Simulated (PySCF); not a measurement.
Al(Me)2(OH)(OH2) (C2H9AlO2), SMILES O.[CH3][Al]([CH3])[OH] (of its parts, which are bonded in the computed structure), neutral, multiplicity 1. Atoms are numbered in the order given.

```xyz
14

Al     0.1983    -0.0969    -0.1350
C      1.2253     1.5469    -0.4709
H      1.9560     1.3970    -1.2860
H      1.8091     1.8738     0.4086
H      0.5847     2.3923    -0.7800
C      1.0371    -1.7200     0.5840
H      1.7036    -1.4932     1.4348
H      1.6602    -2.2278    -0.1744
H      0.2941    -2.4567     0.9358
O     -1.2537    -0.3032    -1.1369
H     -1.4556    -1.0627    -1.6895
O     -1.1999     0.5542     1.1891
H     -1.8678     0.3542     0.4843
H     -1.2077     1.5137     1.3246
```

Geometry optimised at B3LYP-D3(BJ)/def2-SVP. The structure was generated by enumeration; whether it is a known compound was not checked. The values are those of a single conformer.

The numbers are results of PBE0/pcSseg-1 in PySCF, not measurements.

GIAO shieldings, no solvent; atoms listed in one row are averaged. δ = σ(ref) − σ: ¹³C against TMS (σ = 186.3 ppm); ¹H against TMS (σ = 31.56 ppm); ¹⁷O against H2O (σ = 334.2 ppm), references at their B3LYP-D3(BJ)/def2-TZVP geometries, non-relativistic.

Computed chemical shifts:
```json
[
 {"nucleus": "¹³C", "atoms": "C2, C6", "count": "2", "δ (ppm)": "-10.4"},
 {"nucleus": "¹H", "atoms": "H13", "count": "1", "δ (ppm)": "6.33"},
 {"nucleus": "¹H", "atoms": "H14", "count": "1", "δ (ppm)": "3.03"},
 {"nucleus": "¹H", "atoms": "H11", "count": "1", "δ (ppm)": "1.47"},
 {"nucleus": "¹H", "atoms": "H3, H4, H5, H7, H8, H9", "count": "6", "δ (ppm)": "-0.46"},
 {"nucleus": "¹⁷O", "atoms": "O12", "count": "1", "δ (ppm)": "62.7"},
 {"nucleus": "¹⁷O", "atoms": "O10", "count": "1", "δ (ppm)": "41.4"}
]
```
